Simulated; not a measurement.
A structure relaxed at r2SCAN-D4/def2-SVP, charge 0, singlet:

```xyz
5

Si    0.977    0.369   -0.590
C    -0.703    1.615   -0.251
C    -0.816    0.424    0.229
C    -0.238   -0.822    0.407
C     0.780   -1.586    0.205
```

(1) Give its formula and point group.

(2) Summarise the bond lengths by kind (pairs closer than 1.2 times the sum of covalent radii, bridged metal pairs left out).

## Answers

(1) SiC4. Point group C2v (tolerance 0.1 Å).

(2) 4 × C–Si 1.97 to 2.12 Å; 3 × C–C 1.29 to 1.38 Å.

Another isomer (singlet) lies 0.62 eV lower at PBE0-D4/def2-TZVP; other spin states weren't run for this one.

Run time: the r2SCAN-D4/def2-SVP relaxation behind this (5 atoms in its input) took 1.9 s (wall time) on 4 threads of Intel Xeon 6975P-C. The host was shared, and the program was a development build.
